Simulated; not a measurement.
Consider the redistribution: `C[SiH]1[AlH][Se]1` + `NC(F)[SiH3]` → `C[Si]1(N)[AlH][Se]1` + `FC[SiH3]`.

Calculated with an electronic-structure code (gas phase, PBE0-D4/def2-TZVP geometries, no zero-point term in ΔE). CCSD(T)/CBS is the MP2 limit (def2-TZVPP, def2-QZVPP) plus CCSD(T) − MP2 in def2-TZVPP, frozen cores. DFT in def2-TZVPP. For Se outer-core shells are correlated without core-valence functions, which leaves a few kJ/mol of doubt a bond. Scalar relativity is left out up to krypton. Each species was taken in one conformer, which may not be the lowest.

CCSD(T)/CBS gives -21.7 kcal/mol.

(1) Another level gave -21.7 kcal/mol. Which?
A. LDA (SPW92)/def2-TZVPP
B. r2SCANh-D4/def2-TZVPP
C. BHLYP-D4/def2-TZVPP
D. BLYP/def2-TZVPP

Largest T1 diagnostic among the species: 0.012.

Answers

(1) C. BHLYP-D4 -21.7, r2SCANh-D4 -20.6, BLYP -19.4, LDA (SPW92) -17.4 kcal/mol.

From BLYP to BHLYP (50 % exact exchange), in def2-TZVPP and without D4, ΔE moves by −1.6 kcal/mol. At CCSD(T), def2-SVP lies +6.8 kcal/mol from the extrapolated value and def2-TZVPP +0.8 kcal/mol. Leaving LDA and LC-ωPBE aside and taking each functional with its dispersion term where it has one, the values, not all of them listed here, spread over 3.0 kcal/mol, from BHLYP-D4 to PBE-D4. LDA lies +1.0 kcal/mol from PBE without D4.

CCSD(T)/CBS has its own doubt, a few kJ/mol and more with outer-core shells, so smaller differences from it don't rank the levels.

Wall-clock times of runs on species here (8 to 11 atoms): PBE-D4/def2-TZVPP single point (4 runs), 2 to 14 s each; PBE0-D4/def2-TZVPP single point (4 runs), 1.7 to 19 s each; MP2/def2-QZVPP single point (4 runs), 10 to 91 s each; PBE0-D4/def2-TZVP vibrational analysis (4 runs), 55 s to 9.2 min each. They ran on 2 to 4 threads of various Arm Neoverse and Intel Xeon processors (where recorded). Some hosts were shared, and the program was a development build.
